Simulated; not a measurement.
Reaction (ligand exchange at the Si–N bond): `N[SiH](N)F` + `CNC` → `CN(C)[SiH](N)F` + NH₃

Program: an electronic-structure code. Geometries: PBE0-D4/def2-TZVP. ΔE: electronic, gas phase. CCSD(T)/CBS adds triple-zeta CCSD(T) − MP2 to the extrapolated MP2 energy (def2 sets, frozen cores). This one scheme is used for every species. Functionals use def2-TZVPP. B3LYP here is the variant with VWN-RPA as its local correlation; programs differ in this. One conformer a species, not always the lowest.

Problem. Is it downhill or uphill in electronic energy at CCSD(T)/CBS, and by how much? (An estimate is asked.)

Solution. The program gave: Downhill: ΔE = -3.0 kJ/mol.

Problem. What do these levels give: PBE-D4, r2SCAN-D4, PBE0-D4, B3LYP-D4, ωB97X-V, B2PLYP, B3LYP, CCSD(T)/def2-TZVPP, HF/def2-QZVPP, MP2/def2-QZVPP, HF/CBS(def2), CCSD/CBS(def2)? (An estimate is asked.)

Solution. The calculation gave: PBE-D4 -3.9, r2SCAN-D4 -0.8, PBE0-D4 -2.5, B3LYP-D4 -3.2, ωB97X-V -1.1, B2PLYP 2.0, B3LYP 6.5, CCSD(T)/def2-TZVPP -3.9, HF/def2-QZVPP 12.6, MP2/def2-QZVPP -4.8, HF/CBS(def2) 12.6, CCSD/CBS(def2) -0.4 kJ/mol.

Largest T1 diagnostic among the species: 0.011.

The D4 term adds −9.7 kJ/mol with B3LYP and −5.7 kJ/mol with PBE0; it sums over pairs of atoms, weighted by their polarisabilities, and B3LYP, whose exchange is more repulsive, gets the larger term. In def2-TZVPP, CCSD(T) changes the Hartree–Fock value by −16.3 kJ/mol (the triples alone add −2.6 kJ/mol) and MP2 changes it by −17.8 kJ/mol.

Wall times of runs on species here (4 to 15 atoms): PBE0-D4/def2-TZVPP single point (4 runs), 0.46 to 3.2 s each on 2 threads, plus one NVIDIA H100 GPU for one of the runs; PBE0-D4/def2-TZVP vibrational analysis (3 runs), 7.5 s to 1.8 min each on 2 threads. The processor was AMD EPYC 7R13 (where recorded). Some hosts and some GPUs were shared with other jobs. The program was a development build.
